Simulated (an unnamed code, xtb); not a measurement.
**C4H7BBrCl: which of two isomers lies lower**

Structure X: `CB/C(Br)=C(\C)Cl`, a singlet. Structure Y: `C/C(Br)=C\CBCl`, a singlet. Both are isolated molecules in the gas phase, relaxed with r2SCAN-D4/def2-SVP; the shapes shown needn't be the lowest conformers.

X (Å):

```yaml
atoms:
  - { symbol: C, position_ang: [0.2682, 3.3610, 1.2032] }
  - { symbol: C, position_ang: [0.5275, 0.7009, 0.6159] }
  - { symbol: C, position_ang: [0.0881, -0.4736, 0.0748] }
  - { symbol: C, position_ang: [-1.2198, -0.7017, -0.6091] }
  - { symbol: B, position_ang: [-0.2772, 2.0263, 0.6142] }
  - { symbol: Br, position_ang: [2.2533, 0.7428, 1.4475] }
  - { symbol: Cl, position_ang: [1.0565, -1.9167, 0.1129] }
  - { symbol: H, position_ang: [-0.2783, 4.2548, 0.8697] }
  - { symbol: H, position_ang: [0.1261, 3.2906, 2.3017] }
  - { symbol: H, position_ang: [1.3520, 3.4972, 1.0637] }
  - { symbol: H, position_ang: [-1.4035, 1.9886, 0.1719] }
  - { symbol: H, position_ang: [-1.8352, 0.2035, -0.6201] }
  - { symbol: H, position_ang: [-1.0427, -1.0356, -1.6445] }
  - { symbol: H, position_ang: [-1.7662, -1.5129, -0.1014] }
```

Y (Å):

```xyz
14

C    -1.9712    0.8041    1.4738
C    -1.2143   -0.1980    0.6732
C     0.1220   -0.3314    0.5464
C     1.1517    0.5844    1.1678
B     1.2033    1.6070   -0.0137
Br   -2.3345   -1.4352   -0.2609
Cl    0.3383    3.1442    0.0904
H    -1.2914    1.4507    2.0454
H    -2.5770    1.4478    0.8144
H    -2.6657    0.3037    2.1676
H     0.4996   -1.1208   -0.1113
H     0.8238    1.0150    2.1243
H     2.0950    0.0355    1.3078
H     1.7519    1.3631   -1.0580
```

Quicker runs give these differences E(Y) − E(X): GFN2-xTB −89.9 kJ/mol; HF/STO-3G −88.9 kJ/mol (at GFN2-xTB geometries); r2SCAN-D4/def2-SVP//GFN2-xTB −95.5 kJ/mol.

Task: Estimate E(Y) − E(X) at the level CCSD(T)/def2-SVP + ΔMP2/def2-TZVPP.

Result: Calculated at CCSD(T)/def2-SVP + ΔMP2/def2-TZVPP: E(Y) − E(X) = −92.0 kJ/mol, so structure Y lies lower.

How the difference moves with the method:

```json
{"level": "GFN2-xTB", "geometry": "GFN2-xTB", "E(Y) − E(X) (kJ/mol)": "−89.9", "departure from the last row (kJ/mol)": "+2.1", "job, with rough time for the two": "optimisation"}
{"level": "HF/STO-3G", "geometry": "GFN2-xTB", "E(Y) − E(X) (kJ/mol)": "−88.9", "departure from the last row (kJ/mol)": "+3.1", "job, with rough time for the two": "single point, 0.6 s"}
{"level": "r2SCAN-D4/def2-SVP//GFN2-xTB", "geometry": "GFN2-xTB", "E(Y) − E(X) (kJ/mol)": "−95.5", "departure from the last row (kJ/mol)": "−3.5", "job, with rough time for the two": "single point, 5.4 s"}
{"level": "r2SCAN-D4/def2-SVP", "geometry": "r2SCAN-D4/def2-SVP", "E(Y) − E(X) (kJ/mol)": "−93.6", "departure from the last row (kJ/mol)": "−1.6", "job, with rough time for the two": "optimisation, 2.2 min"}
{"level": "HF/def2-SVP", "geometry": "r2SCAN-D4/def2-SVP", "E(Y) − E(X) (kJ/mol)": "−110.3", "departure from the last row (kJ/mol)": "−18.3", "job, with rough time for the two": "part of the CCSD(T) run"}
{"level": "MP2/def2-SVP", "geometry": "r2SCAN-D4/def2-SVP", "E(Y) − E(X) (kJ/mol)": "−107.3", "departure from the last row (kJ/mol)": "−15.3", "job, with rough time for the two": "part of the CCSD(T) run"}
{"level": "CCSD(T)/def2-SVP", "geometry": "r2SCAN-D4/def2-SVP", "E(Y) − E(X) (kJ/mol)": "−107.0", "departure from the last row (kJ/mol)": "−15.0", "job, with rough time for the two": "single point"}
{"level": "CCSD(T)/def2-SVP + ΔMP2/def2-TZVPP", "geometry": "r2SCAN-D4/def2-SVP", "E(Y) − E(X) (kJ/mol)": "−92.0", "departure from the last row (kJ/mol)": "", "job, with rough time for the two": "single point, 2.5 min"}
```

As drawn, Y has 1 C–C, 1 B–Cl in place of 1 C–B, 1 C–Cl.

None of the levels shown reverses the order. The largest departure from CCSD(T)/def2-SVP + ΔMP2/def2-TZVPP is that of HF/def2-SVP, 18.3 kJ/mol. The last row adds to CCSD(T) the change of the MP2 difference between the two basis sets, here +15.0 kJ/mol, a large step that makes the value less sure.

With thermal terms from frequencies at re-optimised GFN2-xTB minima (ideal gas, soft modes damped towards free rotors, one conformer each, 298.15 K, 1 atm): on the last row, ΔE + ΔZPE = −87.3, ΔH = −88.8, ΔG = −86.5 kJ/mol.

The correlated steps freeze 19 core orbitals; the filled d shell of Br is correlated, in a basis made for valence electrons. Programs: unnamed code, xtb 6.7.1; the last row on 4 threads of Arm Neoverse V1 on a shared host.

Wall time of the runs with 14 atoms in the input: unnamed code (10 runs), 0.3 to 85 s each. They ran on 4 threads of Arm Neoverse V1. The times give a sense of scale. The machines were shared with other jobs. The unnamed code was a development build.
